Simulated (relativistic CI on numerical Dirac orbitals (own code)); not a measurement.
# One change at a time: Es⁺

Base calculation: Dirac-Coulomb-Breit CI, KLI orbitals optimised for each configuration, model QED (radiative potential, 1s self-energy scaled to tabulated hydrogen-like ionisation energies), valence Slater integrals scaled by 0.85, P86 correlation energy added to each configuration.

CI space (outside the closed core [Rn]): 5f11 7s, 5f10 7s2, 5f12, 5f11 7p, 5f11 6d, 5f11 7d, 5f11 8s, 5f11 8p, 5f11 9s, 5f11 6f, 5f11 8d, 5f11 9p, 5f10 8s2. The list is cut by size and lacks configurations that can hold low levels.

Variants: (1) self-excluded LDA correlation estimate; (2) valence Slater integrals scaled by 0.75; (3) configuration mixing switched off. Shifts of the energy above 5f11 7s 5I°_8, in cm⁻¹, for the lowest level and the first level of each name with at least 55 % of one term (blank where a level changes its place among those of its configuration and J or its character, or is not in the variant):

```tsv
Level	Base	Δ(1)	Δ(2)	Δ(3)
5f11 7s 5I°_8	0.0	0.0	0.0	0.0
5f11 7s 3I°_7	1323.6	+2.7	-169.4	+28.3
5f10 7s2 5I_8	6069.9	+261.6	+975.6	-96.7
5f11 7s 5I°_7	11168.0	+0.7	+5.7	+4.6
5f11 7s 3I°_6	11861.3	+0.8	-128.9	+36.8
5f10 7s2 5I_7	16758.9	+261.6	+1152.3	-96.7
5f11 6d 5H°_7	19936.2	-388.5	+340.0	-41.8
5f11 6d 5L°_10	20979.6	-391.4	+155.4	-92.9
5f11 7s 5F°_4	21105.6	-3.0	-1261.6	+153.4
5f11 7s 3F°_3	21908.7	-1.1	-1407.4	+145.4
5f11 6d 5I°_8	21995.3	-383.3	+16.5	-45.7
5f11 6d 5K°_9	22529.9	-393.2	-9.0	-114.9
5f11 7s 3K°_8	24464.7	-8.7	-1615.7	+98.8
5f11 7p 5H_7	27097.8	+1476.6	-16.6	-74.6
```

For a near-neutral ion this model can misplace configurations by up to about 10,000 cm⁻¹ (more where the count of f electrons changes) and terms by 10 to 25 % of their spread. Rates follow the energies as ν³ (E1, M1) or ν⁵ (E2), so they and the lifetimes can be off by large factors. The fine structure of a lone outer electron comes out too small, for d and f at times inverted, and misplaced configurations move strength between like terms.

Ionisation energy from the two ground configurations alone: base 11.95 eV; self-excluded LDA correlation estimate 12.12 eV; valence Slater integrals scaled by 0.75 11.94 eV. The NIST ASD value (semi-empirical) is 12.2 eV. The gap of more than 2 % comes from missing correlation, or from a tabulated value that is itself an estimate.

LS names give the leading component of a level, which can be under half, so a name can repeat, a term be missing and a line seem to break the LS rules.

Time and hardware: 4 timed runs behind this took 3.4 to 3.5 s of wall time each, on one thread (processor not recorded).
